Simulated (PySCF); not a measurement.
Match the calculated data to a structure.

All candidates are C9H8O.

| technique | computed result |
| --- | --- |
| 13C NMR | chemical shifts (computed TMS as zero) by class: 209.2 (1 C), 161.9 (1 C), 142.3 (1 C), 139.8 (1 C), 132.2 (1 C), 131.8 (1 C), 131.4 (1 C), 38.7 (1 C), 28.5 (1 C) ppm [GIAO PBE0/pcSseg-1] |
| 1H NMR | chemical shifts (computed TMS as zero) by class: 8.27 (1 H), 7.85 (1 H), 7.76 (1 H), 7.68 (1 H), 3.16 (2 H), 2.70 (2 H) ppm [GIAO PBE0/pcSseg-1] |
| NMR, other nuclei | isotropic shieldings of nuclei other than C and H, by class: -278 (1 O) ppm [GIAO PBE0/pcSseg-1] |
| Dipole | 3.60 D [PBE0/pcSseg-1] |
| Rotational structure | rotational constants A, B, C: 2.589, 1.278, 0.865 GHz [GFN2-xTB] |

Gas-phase values; electronic properties from PySCF, density fitting. Levels stand in brackets. Isolated species at its GFN2-xTB geometry, gas phase. NMR values are class means; diastereotopic atoms form classes of their own.

Question: Which candidate is it?
A. `C#C/C=C\C(C=C)=C/C=O`
B. `O=C1CCc2ccccc21`
C. `C#Cc1ccc(OC)cc1`
D. `CC#Cc1cccc(O)c1`
E. `C#Cc1cccc(OC)c1`

Answer: B. It is `O=C1CCc2ccccc21`. Numbering: `[O:1]=[C:2]1[CH2:3][CH2:4][c:5]2[cH:6][cH:7][cH:8][cH:9][c:10]21`. Its formula, C9H8O, gives 6 degrees of unsaturation: 2 rings and 4 π bonds in the structure found (Kekulé form). 9 carbons fall into 9 classes; from least to most shielded: ketone carbonyl carbon [C2] (209.2 ppm), substituted aromatic carbon [C5] (161.9 ppm), substituted aromatic carbon [C10] (142.3 ppm), aromatic CH carbon [C7] (139.8 ppm), aromatic CH carbon [C8] (132.2 ppm), aromatic CH carbon [C6] (131.8 ppm), aromatic CH carbon [C9] (131.4 ppm), sp3 carbon next to a carbonyl [C3] (38.7 ppm), benzylic-type carbon [C4] (28.5 ppm). Hydrogen classes from least to most shielded: 1 H on an aromatic CH carbon, C9 (8.27 ppm), 1 H on an aromatic CH carbon, C7 (7.85 ppm), 1 H on an aromatic CH carbon, C6 (7.76 ppm), 1 H on an aromatic CH carbon, C8 (7.68 ppm), 2 H on a benzylic-type carbon, C4 (3.16 ppm), 2 H on an sp3 carbon next to a carbonyl, C3 (2.70 ppm). The other shieldings belong to: -278 ppm, ketone oxygen [O1]. The optimised geometry has point group Cs and is an asymmetric top.

The others, at the same levels:
- `C#Cc1ccc(OC)cc1` fails: it has 7 carbon classes against 9; its computed 13C shifts are 167.0 (1 C), 141.0 (2 C), 118.3 (1 C), 118.0 (2 C), 89.1 (1 C), 85.2 (1 C), 55.8 (1 C) ppm, 1H shifts are 7.82 (2 H), 6.99 (2 H), 3.93 (3 H), 2.69 (1 H) ppm and rotational constant A is 4.914 GHz (against 2.589 GHz).
- `C#C/C=C\C(C=C)=C/C=O` fails: its computed 13C shifts are 197.3 (1 C), 157.4 (1 C), 147.3 (1 C), 143.1 (1 C), 139.6 (1 C), 129.1 (1 C), 127.2 (1 C), 100.0 (1 C), 84.4 (1 C) ppm, 1H shifts are 10.00 (1 H), 6.88 (1 H), 6.86 (1 H), 6.33 (1 H), 6.11 (1 H), 6.03 (1 H), 5.84 (1 H), 3.04 (1 H) ppm and rotational constant A is 1.825 GHz (against 2.589 GHz).
- `CC#Cc1cccc(O)c1` fails: its computed 13C shifts are 163.4 (1 C), 135.4 (1 C), 130.2 (1 C), 129.9 (1 C), 121.7 (1 C), 119.2 (1 C), 95.9 (1 C), 87.1 (1 C), 5.8 (1 C) ppm, 1H shifts are 7.49 (1 H), 7.24 (1 H), 7.06 (1 H), 6.80 (1 H), 4.20 (1 H), 2.27 (3 H) ppm and rotational constant A is 3.209 GHz (against 2.589 GHz).
- `C#Cc1cccc(OC)c1` fails: its computed 13C shifts are 166.5 (1 C), 134.9 (1 C), 131.4 (1 C), 127.6 (1 C), 124.7 (1 C), 117.7 (1 C), 89.6 (1 C), 86.6 (1 C), 55.7 (1 C) ppm, 1H shifts are 7.53 (1 H), 7.46 (1 H), 7.24 (1 H), 7.01 (1 H), 3.93 (3 H), 2.76 (1 H) ppm and rotational constant A is 2.245 GHz (against 2.589 GHz).

Each candidate is one conformer, not necessarily the lowest. The conformers computed, where there is a choice (atom-mapped SMILES and torsion angles):
- `[CH:1]#[C:2][c:3]1[cH:4][cH:5][c:6]([O:7][CH3:8])[cH:9][cH:10]1`: C5–C6–O7–C8 0°
- `[CH:1]#[C:2]/[CH:3]=[CH:4]\[C:5]([CH:6]=[CH2:7])=[CH:8]/[CH:9]=[O:10]`: C3–C4–C5–C6 130°, C4–C5–C6–C7 -11°, C5–C8–C9–O10 168°
- `[CH3:1][C:2]#[C:3][c:4]1[cH:5][cH:6][cH:7][c:8]([OH:9])[cH:10]1`: H–O9–C8–C7 180°
- `[CH:1]#[C:2][c:3]1[cH:4][cH:5][cH:6][c:7]([O:8][CH3:9])[cH:10]1`: C6–C7–O8–C9 180°

Timing: 5 timed runs behind this (PBE0/pcSseg-1 NMR shielding; inputs of 18 atoms) took 29 s to 2.4 min of wall time each (median 55 s), on one thread of Arm Neoverse V1 or Intel Xeon at 2.5 GHz (where recorded). Some hosts were shared with other jobs, which can slow a run.
